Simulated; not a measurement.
Reaction (formal exchange of groups at the Se–P bond): `OP(O)[SeH]` + `C=CC=[Se]` → `C=CC(=[Se])[SeH]` + `OPO`

Calculated with an electronic-structure code (gas phase, PBE0-D4/def2-TZVP geometries, no zero-point term in ΔE). CCSD(T)/CBS adds triple-zeta CCSD(T) − MP2 to the extrapolated MP2 energy (def2 sets, frozen cores). DFT in def2-TZVPP. For Se outer-core shells are correlated without core-valence functions, which leaves a few kJ/mol of doubt a bond. Scalar relativity is left out up to krypton. One conformer a species, not always the lowest.

| level | ΔE (kJ/mol) |
| --- | --- |
| CAM-B3LYP-D4 | 45.6 |
| SCS-MP2/def2-QZVPP | 37.1 |

(1) What does CCSD(T)/CBS give? (Estimate.)

(2) What do rigid-rotor, harmonic-oscillator terms from PBE0-D4/def2-TZVP frequencies (298.15 K, 1 bar) make of the CCSD(T)/CBS value? (Estimate.)

Largest T1 diagnostic among the species: 0.018.

## Answers

(1) The calculation gave: +45.3 kJ/mol. The listed levels differ from it by 0.3, -8.2 kJ/mol.

(2) Computed: ΔZPE = -1.1 kJ/mol, ΔH = +42.4 kJ/mol, ΔS = -17 J/(mol·K), ΔG = +47.6 kJ/mol. Modes under 50 cm⁻¹ make the entropy rough.

In def2-TZVPP, CCSD(T) changes the Hartree–Fock value by −13.4 kJ/mol (the triples alone add −1.8 kJ/mol) and MP2 changes it by −21.6 kJ/mol. Leaving LDA and LC-ωPBE aside and taking each functional with its dispersion term where it has one, the values, not all of them listed here, spread over 7.7 kJ/mol, from PBE-QIDH to r2SCAN0-D4. LDA lies −4.7 kJ/mol from PBE without D4.

CCSD(T)/CBS has its own doubt, a few kJ/mol and more with outer-core shells, so smaller differences from it don't rank the levels.

Wall times of runs on species here (6 to 9 atoms): PBE0-D4/def2-TZVPP single point (4 runs), 1.1 to 4.6 s each; B3LYP-D4/def2-TZVPP single point (4 runs), 1.5 to 7 s each; MP2/def2-QZVPP single point (4 runs), 6 to 48 s each; PBE0-D4/def2-TZVP vibrational analysis (4 runs), 31 s to 3.8 min each. They ran on 2 to 4 threads of various AMD EPYC and Intel Xeon processors. The hosts were shared, and the program was a development build.
